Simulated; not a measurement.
Input:

Input:
```yaml
crystal:
  periodic: [false, false, false]
  atoms:
    - {symbol: Re, position_ang: [-0.00000000, -0.00000000, -0.16820080]}
    - {symbol: O, position_ang: [0.00000000, 0.00000000, 1.57688253]}
basis:
  gaussian:
    orbitals: def2-TZVP
hamiltonian:
  xc: {name: wB97X-V}
magnetization: {spin_polarized: true, initial_magnetization: 5}
relax: {f_tol: 0.003, max_steps: 100}
```

**Question.** Predict the final energy.

**Answer.** -153.36665 Eh (wB97X-V/def2-TZVP) for ReO relaxed with its spin held at the sextet (⟨S²⟩ = 8.76). This run compares no other spin state, so the sextet need not be the ground state. The basis has 71 functions.
